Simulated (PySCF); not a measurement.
Simulated C 1s region for `CB(C)N(C)C`, binding energy against the vacuum level.

Every computed line was given a Gaussian of 0.5 eV full width at half maximum and an area set by the number of equivalent atoms; the highest printed point is 100. Method used: PySCF 2.14.0, delta-SCF UKS SCAN, pcX-2 on the ionised atom, pcseg-1 elsewhere, spin-free X2C.

binding energy (eV), intensity and a bar:
```
    288.9          1 
    289.0          2 #
    289.1          8 ##
    289.2         20 ######
    289.3         42 #############
    289.4         70 #####################
    289.5         93 ############################
    289.6        100 ##############################
    289.7         85 ##########################
    289.8         59 ##################
    289.9         32 ##########
    290.0         14 ####
    290.1          5 #
    290.2          1 
    290.3          0 
    290.4          0 
    290.5          0 
    290.6          0 
    290.7          1 
    290.8          2 #
    290.9          7 ##
    291.0         18 ######
    291.1         39 ############
    291.2         67 ####################
    291.3         91 ###########################
    291.4        100 ##############################
    291.5         88 ##########################
    291.6         62 ##################
    291.7         35 ##########
    291.8         16 #####
    291.9          6 ##
    292.0          2 
    292.1          0
```

**Question.** How many maxima does the curve show, and how many computed lines lie under it?

**Answer.** The curve has 2 maxima (at 289.6 and 291.4 eV). Under it lie 2 lines from 2 inequivalent carbon sites.

**Question.** Decompose the envelope and assign each component. Numbering: `[CH3:1][B:2]([CH3:3])[N:4]([CH3:5])[CH3:6]`.

**Answer.** 
```json
{"position (eV)": "289.58", "relative area": "2", "line": "C 1s", "atoms": "C1/C3", "environment": "sp3 carbon bound to boron"}
{"position (eV)": "291.39", "relative area": "2", "line": "C 1s", "atoms": "C5/C6", "environment": "N-methyl carbon"}
```

**Question.** What are the centre and the root-mean-square width of the whole band?

**Answer.** The area-weighted mean of the lines is 290.49 eV. Their own spread about it is 0.91 eV (rms) and each Gaussian has σ = 0.5/2.355 = 0.21 eV; the variances add, which gives 0.93 eV.

**Question.** Above which line width would these two lines show one maximum?

**Answer.** Two equal Gaussians merge once their distance is under 2σ = FWHM/1.177. With 1.81 eV between them that is a full width over 2.13 eV.

The listed C 1s values span 1.81 eV, from C1/C3 (bonded to 3 H and B) to C5/C6 (bonded to N and 3 H). Summing the Pauling electronegativity differences to the bonded atoms, each weighted by its formal bond order, gives -1.56 for the lowest site and -0.56 for the highest.

No satellites, vibrations or lifetime broadening are included. The first atom of each set that the bonding makes equivalent was ionised and stands for the set. Isolated species at its PBE0-D3(BJ)/def2-SVP geometry, gas phase.

Conformer computed: `[CH3:1][B:2]([CH3:3])[N:4]([CH3:5])[CH3:6]`: C1–B2–N4–C5 -179°.

Timing: the PySCF run behind this (18 atoms in its input) took 60 s (wall time) on one thread (processor not recorded).
